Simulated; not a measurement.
One start relaxed at several levels (unnamed code in def2-TZVP; PBE unrestricted, r2SCAN unrestricted, B3LYP (VWN5) unrestricted, PBE0 unrestricted): Al(Me)3, multiplicity 1.

```xyz
13

Al    -0.0235    -0.0137    -0.0126
C     -1.3828    -1.4302    -0.1555
H     -1.1230    -2.1998    -0.8799
H     -2.3894    -1.0024    -0.4552
H     -1.5664    -1.9576     0.7930
C     -0.1296     1.6862    -1.0093
H      0.6073     1.7739    -1.8193
H     -0.0767     2.5795    -0.4386
H     -1.1381     1.7618    -1.5664
C      1.5731    -0.2464     1.1906
H      1.9617     0.6737     1.4858
H      2.3835    -0.7938     0.7645
H      1.3038    -0.8311     2.1027
```
Charge 0, spin multiplicity 1.

Bonds are judged by distance (1.2 times the sum of covalent radii, 1.32 for bridging hydrogen, 1.5 where pieces are held stiffly; atoms across a flat four-ring of two O, N, S or halogen bridges, and doubly bridged s-block atoms, are not joined).

| level | first stationary point | lowering from it (kcal/mol) | final structure | point group | Al–C bonds (Å) | C–H bonds (Å) | lowest mode (cm⁻¹) | rough cost (core-s, shared machine) |
|---|---|---|---|---|---|---|---|---|
| PBE | very flat minimum (lowest mode 18 cm⁻¹; its symmetry is not resolved) | 0.0 | same bonds, trigonal planar | C1 | 1.971 | 1.100 to 1.104 | 18 | 500 |
| r2SCAN | minimum | 0.0 | same bonds, trigonal planar | C3h | 1.958 | 1.093 to 1.097 | 29 | 1000 |
| B3LYP (VWN5) | not proven a minimum (small imaginary modes left: 12i cm⁻¹) | 0.0 | same bonds, trigonal planar | C1 | 1.966 | 1.093 to 1.097 | 12i | 1000 |
| PBE0 | minimum | 0.0 | same bonds, trigonal planar | C1 | 1.960 | 1.093 to 1.097 | 21 | 1000 |

No other multiplicity that converged ends lower. At the end point <S²> = 0.00.
